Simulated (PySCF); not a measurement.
Compound: C9H16O.
Structure used (PBE0-D3(BJ)/def2-SVP), in Å, numbered top down from 1:
```xyz
26
C9H16O angstrom
C      3.7712   -0.8695    0.6673
C      2.6999   -0.2601   -0.2141
C      1.3282   -0.8705   -0.0164
O      1.1688   -1.8785    0.6312
C      0.1679   -0.1300   -0.6569
C     -0.1424    1.1528    0.1742
C     -1.6600    1.1551    0.3349
C     -2.0164   -0.3275    0.4251
C     -3.4942   -0.6460    0.3016
C     -1.1366   -0.9413   -0.6672
H      4.7608   -0.4472    0.4405
H      3.8134   -1.9590    0.5289
H      3.5552   -0.6897    1.7310
H      2.6232    0.8325   -0.0769
H      2.9420   -0.3919   -1.2855
H      0.4729    0.1558   -1.6769
H      0.3288    1.0794    1.1693
H      0.2493    2.0667   -0.2960
H     -2.1388    1.5885   -0.5617
H     -1.9989    1.7422    1.2031
H     -1.6491   -0.7034    1.3982
H     -3.8948   -0.2826   -0.6597
H     -4.0778   -0.1745    1.1077
H     -3.6754   -1.7309    0.3501
H     -0.9425   -2.0098   -0.4973
H     -1.6390   -0.8348   -1.6432
```

Jobs on this species (26 atoms, 78 electrons) with PySCF (density fitting). Hardware of each: an Intel Xeon 6975P-C with one thread, no GPU (shared host). Times come from a shared host and carry two figures at best. Peak memory is the resident size of the whole Python process, interpreter and libraries included.

```csv
level and settings,work,basis functions,SCF cycles,wall time,peak memory
"PBE0-D3(BJ)/def2-SVP, grid level 1",geometry optimisation from a GFN2-xTB start,220,?,?,?
"PBE0/pcSseg-1, IEF-PCM chloroform","shieldings, ring-centre shieldings, charges and field gradients",250,14,47 s,1.3 GiB
"PBE0/pcSseg-1, IEF-PCM dichloromethane","shieldings, ring-centre shieldings",250,14,44 s,1.3 GiB
```

Fill in the missing figures.

- PBE0-D3(BJ)/def2-SVP, grid level 1; geometry optimisation from a GFN2-xTB start: 2.1 min, 0.95 GiB, 47 SCF cycles

What do all jobs in the table cost together?

About 3.6 min; the longest takes about 58 % of that, and about 2.9 times as long as the shortest.
